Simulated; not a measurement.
Consider the substitution at a C–C bond: `BCC(B)O` + `[F][GeH2][SH]` → `BC[S][GeH2][F]` + `BCO`.

Computed with an electronic-structure code on PBE0-D4/def2-TZVP structures; ΔE is electronic, products minus reactants. CCSD(T)/CBS adds triple-zeta CCSD(T) − MP2 to the extrapolated MP2 energy (def2 sets, frozen cores). For Ge outer-core shells are correlated without core-valence functions, which leaves a few kJ/mol of doubt a bond. Scalar relativity is left out up to krypton. Each species was taken in one conformer, which may not be the lowest. Close contacts that the SMILES don't draw, and that count in the energies: O···B 1.68 Å in `BCO`.

| species | HF/CBS(def2) energy (Eh) |
| --- | --- |
| `BCC(B)O` | -204.65957 |
| `[F][GeH2][SH]` | -2574.27217 |
| `BC[S][GeH2][F]` | -2638.57232 |
| `BCO` | -140.34452 |

Work out ΔE.

ΔE = (-2638.57232) + (-140.34452) − (-204.65957) − (-2574.27217) = 0.01490 Eh = +39.1 kJ/mol. CCSD(T)/CBS gives +12.4 kJ/mol.

Largest T1 diagnostic among the species: 0.012.

In def2-TZVPP, CCSD(T) changes the Hartree–Fock value by −25.0 kJ/mol (the triples alone add −4.9 kJ/mol) and MP2 changes it by −30.1 kJ/mol. From PBE to PBE0 (25 % exact exchange), in def2-TZVPP and without D4, ΔE moves by +6.2 kJ/mol.

Wall times of runs on species here (6 to 13 atoms): PBE0-D4/def2-TZVPP single point (4 runs), 1.6 to 3.9 s each; CCSD(T)/def2-TZVPP single point (4 runs), 20 s to 5.1 min each. They ran on 2 to 4 threads of Arm Neoverse V2 (where recorded). Some hosts were shared, and the program was a development build.
